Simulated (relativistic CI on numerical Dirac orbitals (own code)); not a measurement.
**Forbidden lines of Lr LI**

These numbers are calculated, not measured: Dirac-Coulomb-Breit CI, KLI orbitals optimised for each configuration, model QED, unscaled Slater integrals (own radial code, finite nucleus).

CI space (outside the closed core [Ar] 3d10): 4s2 4p6 4d10 4f7, 4s2 4p6 4d9 4f8, 4s2 4p6 4d10 4f6 5s, 4s2 4p5 4d10 4f8, 4s2 4p6 4d10 4f6 5p, 4s2 4p6 4d10 4f5 5s2, 4s 4p6 4d10 4f8, 4s2 4p6 4d10 4f6 6s, 4p6 4d10 4f9, 4p6 4d10 4f7 5s2. Levels of other configurations are missing.

| λ vac (Å) | Lower | Upper | Type | A (s⁻¹) | gf | Branching (%) |
| --- | --- | --- | --- | --- | --- | --- |
| 403.67 | 4s2 4p6 4d10 4f7 8S°_7/2 [2] | 4s2 4p6 4d10 4f7 6P°_5/2 [22] | M1 | 1.83e+05 | 2.68e-05 | 46.4 |
| 423.97 | 4s2 4p6 4d10 4f7 4D°_5/2 [3] | 4s2 4p6 4d10 4f7 6G°_7/2 [35] | M1 | 1.06e+05 | 2.29e-05 | 30.5 |
| 424.10 | 4s2 4p6 4d10 4f7 4H°_9/2 [4] | 4s2 4p6 4d10 4f7 6G°_7/2 [35] | M1 | 1.77e+05 | 3.83e-05 | 50.9 |
| 425.32 | 4s2 4p6 4d10 4f7 4H°_9/2 [4] | 4s2 4p6 4d10 4f7 4K°_11/2 [34] | M1 | 6.14e+04 | 2.00e-05 | 25.9 |
| 433.85 | 4s2 4p6 4d10 4f7 8S°_7/2 [2] | 4s2 4p6 4d10 4f7 6D°_9/2 [20] | M1 | 8.43e+04 | 2.38e-05 | 35.5 |
| 461.90 | 4s2 4p6 4d10 4f7 4D°_5/2 [3] | 4s2 4p6 4d10 4f7 6D°_3/2 [28] | M1 | 2.87e+05 | 3.67e-05 | 83.5 |
| 489.83 | 4s2 4p6 4d10 4f7 4K°_17/2 [5] | 4s2 4p6 4d10 4f7 4N°_19/2 [30] | M1 | 6.89e+04 | 4.96e-05 | 99.3 |
| 493.43 | 4s2 4p6 4d10 4f7 4D°_7/2 [1] | 4s2 4p6 4d10 4f7 4H°_9/2 [4] | M1 | 1.19e+05 | 4.35e-05 | 97.9 |
| 493.61 | 4s2 4p6 4d10 4f7 4D°_7/2 [1] | 4s2 4p6 4d10 4f7 4D°_5/2 [3] | M1 | 2.48e+05 | 5.44e-05 | 100.0 |
| 499.80 | 4s2 4p6 4d10 4f7 2H°_11/2 [7] | 4s2 4p6 4d10 4f7 4K°_11/2 [34] | M1 | 1.53e+05 | 6.87e-05 | 64.4 |
| 519.56 | 4s2 4p6 4d10 4f7 4H°_9/2 [4] | 4s2 4p6 4d10 4f7 6I°_11/2 [23] | M1 | 1.08e+05 | 5.23e-05 | 66.2 |
| 524.98 | 4s2 4p6 4d10 4f7 4K°_17/2 [5] | 4s2 4p6 4d10 4f7 6I°_15/2 [26] | M1 | 7.18e+04 | 4.75e-05 | 58.5 |
| 528.08 | 4s2 4p6 4d10 4f7 4D°_5/2 [3] | 4s2 4p6 4d10 4f7 6P°_5/2 [22] | M1 | 1.82e+05 | 4.55e-05 | 46.1 |
| 529.95 | 4s2 4p6 4d10 4f7 8S°_7/2 [2] | 4s2 4p6 4d10 4f7 8S°_7/2 [17] | M1 | 3.00e+05 | 1.01e-04 | 94.4 |
| 530.44 | 4s2 4p6 4d10 4f7 2I°_13/2 [8] | 4s2 4p6 4d10 4f7 4H°_13/2 [32] | M1 | 1.29e+05 | 7.61e-05 | 82.0 |
| 581.18 | 4s2 4p6 4d10 4f7 4H°_9/2 [4] | 4s2 4p6 4d10 4f7 6D°_9/2 [20] | M1 | 1.00e+05 | 5.09e-05 | 42.3 |
| 588.07 | 4s2 4p6 4d10 4f7 2H°_11/2 [7] | 4s2 4p6 4d10 4f7 6I°_13/2 [27] | M1 | 6.91e+04 | 5.02e-05 | 59.9 |
| 592.52 | 4s2 4p6 4d10 4f7 4K°_17/2 [5] | 4s2 4p6 4d10 4f7 6I°_17/2 [21] | M1 | 1.56e+05 | 1.48e-04 | 96.2 |
| 599.83 | 4s2 4p6 4d10 4f7 4D°_7/2 [6] | 4s2 4p6 4d10 4f7 6D°_7/2 [25] | M1 | 1.42e+05 | 6.14e-05 | 60.7 |
| 693.33 | 4s2 4p6 4d10 4f7 4D°_7/2 [1] | 4s2 4p6 4d10 4f7 8S°_7/2 [2] | M1 | 1.55e+05 | 8.91e-05 | 100.0 |

Terms are leading LS components. Brackets give the number of a level in order of energy, since labels repeat. The list gives strong lines, with weight on those to low levels, among the lowest 400 of 8893 levels, so that lines to higher ones, which can be the strongest, are missing. Levels whose partners in the same complex of configurations lie outside the list can be far off, and so can their lines. Rates are taken at the computed energies, electric ones in the length gauge.

At this charge energies of transitions that change n are usually good to better than 1 %, and those within a shell (Δn = 0) to a few per cent.

LS names give the leading component of a level, which can be under half, so a name can repeat, a term be missing and a line seem to break the LS rules.

Run time: the calculation behind this needed 13 s (wall time) on one thread (processor not recorded).
